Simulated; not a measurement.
The protactinium ion Pa11.4+, configuration [Xe] 4f14 5d(3/2: 4, 5/2: 5.6) 6s2 (fractional occupations, a model configuration).

Calculated with a radial shooting solver on a logarithmic mesh with Libxc functionals: Dirac Kohn-Sham, PBE, spin-unpolarised, spherical densities, finite nucleus; Fermi nuclear charge, rms radius 5.6995 fm.

Energy parts (eV):
total: -741625.52
kinetic: 901986.28
electron-nucleus: -1894552.34
Hartree: 263535.87
exchange-correlation: -12595.34

Orbitals (lengths in bohr, moments of r in powers of bohr; <r^-3> diverges for s and p1/2; r(max) is where P^2 peaks; r(90%) holds 90 % of the orbital's charge):
\begin{tabular}{lrrrrr}
orbital & occ. & eigenvalue (eV) & <r^-3> & r(max) & r(90%) \\ \hline
1s1/2 & 2 & -112801.6 & - & 0.008290 & 0.0257 \\
2s1/2 & 2 & -21120.67 & - & 0.04938 & 0.0909 \\
2p1/2 & 2 & -20384.50 & - & 0.03532 & 0.0788 \\
2p3/2 & 4 & -16759.38 & 33960 & 0.04413 & 0.0922 \\
3s1/2 & 2 & -5438.713 & - & 0.1393 & 0.221 \\
3p1/2 & 2 & -5099.724 & - & 0.1290 & 0.213 \\
3p3/2 & 4 & -4266.876 & 8383 & 0.1465 & 0.238 \\
3d3/2 & 4 & -3720.585 & 1490 & 0.1128 & 0.213 \\
3d5/2 & 6 & -3550.569 & 1154 & 0.1174 & 0.220 \\
4s1/2 & 2 & -1501.320 & - & 0.3102 & 0.467 \\
4p1/2 & 2 & -1348.239 & - & 0.3061 & 0.470 \\
4p3/2 & 4 & -1132.082 & 2199 & 0.3402 & 0.520 \\
4d3/2 & 4 & -885.6615 & 365.7 & 0.3282 & 0.530 \\
4d5/2 & 6 & -845.7333 & 275.8 & 0.3380 & 0.545 \\
4f5/2 & 6 & -522.3075 & 67.54 & 0.2884 & 0.557 \\
4f7/2 & 8 & -511.9896 & 63.31 & 0.2927 & 0.565 \\
5s1/2 & 2 & -458.4694 & - & 0.6459 & 0.957 \\
5p1/2 & 2 & -399.0456 & - & 0.6648 & 1.00 \\
5p3/2 & 4 & -347.5012 & 525.8 & 0.7348 & 1.10 \\
5d3/2 & 4 & -258.8173 & 74.30 & 0.7925 & 1.24 \\
5d5/2 & 5.6 & -250.8054 & 55.80 & 0.8146 & 1.27 \\
6s1/2 & 2 & -190.3050 & - & 1.299 & 1.87 \\
\end{tabular}

The highest occupied level is 6s1/2 at -190.31 eV. Summed over all electrons, <r^2> = 22.36 bohr^2, which gives a Langevin (diamagnetic) susceptibility term of -17.7 x 10^-6 cm^3/mol. The electron density at the nucleus is 5.724e+06 e/bohr^3.

The calculation behind this took 0.21 s on one thread (processor not recorded).
